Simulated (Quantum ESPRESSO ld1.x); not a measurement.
Results of a calculation; reference values are marked as such.
All-electron atom: Fr18+ in [Xe] 4f14 5d1 (the NIST ground configuration). Code: ld1.x of Quantum ESPRESSO 7.5. Model: non-relativistic Kohn-Sham, LDA (Slater exchange, VWN5 correlation), spin-unpolarised, spherical densities, point nucleus; relativity is left out, which matters for an element this heavy.

Normalised radial functions P(r) = r R(r), r in bohr:

r,4d,6s,6p
0.002745,0.0004,0.0927,0.0074
0.003632,0.0008,0.1127,0.0124
0.004845,0.0019,0.1335,0.0209
0.00641,0.0042,0.1502,0.0342
0.008549,0.0094,0.1579,0.0552
0.01131,0.0202,0.1477,0.0852
0.01497,0.0421,0.1100,0.1260
0.01996,0.0867,0.0348,0.1767
0.02641,0.1674,-0.0711,0.2243
0.03523,0.3097,-0.1878,0.2478
0.04661,0.5204,-0.2537,0.2112
0.06217,0.7940,-0.1985,0.0797
0.08226,1.0264,0.0052,-0.1276
0.1088,1.0453,0.2642,-0.3141
0.1452,0.6255,0.3491,-0.3054
0.1921,-0.2447,0.0747,-0.0065
0.2562,-1.2615,-0.3803,0.3952
0.3389,-1.7905,-0.4539,0.4351
0.4521,-1.5672,0.1051,-0.0828
0.5982,-0.9111,0.6746,-0.6397
0.7914,-0.3401,0.4117,-0.4772
1.056,-0.0703,-0.5907,0.4515
1.397,-0.0075,-1.0951,1.0582
1.863,-0.0003,-0.6767,0.7502
2.465,0.0000,-0.1780,0.2280
3.287,0.0000,-0.0163,0.0250
4.35,0.0000,-0.0005,0.0009

4d: eigenvalue -931.66 eV, 1 radial node at r = 0.179 bohr, <r> = 0.392 bohr, 90 % of the charge inside 0.579 bohr. 6s (empty): eigenvalue -277.78 eV, 5 radial nodes at r = 0.0221, 0.0818, 0.201, 0.434, 0.898 bohr, <r> = 1.37 bohr, 90 % of the charge inside 1.89 bohr. 6p (empty): eigenvalue -257.53 eV, 4 radial nodes at r = 0.0698, 0.193, 0.436, 0.929 bohr, <r> = 1.43 bohr, 90 % of the charge inside 1.97 bohr.

The calculation behind this needed 1.2 s on one thread (processor not recorded).
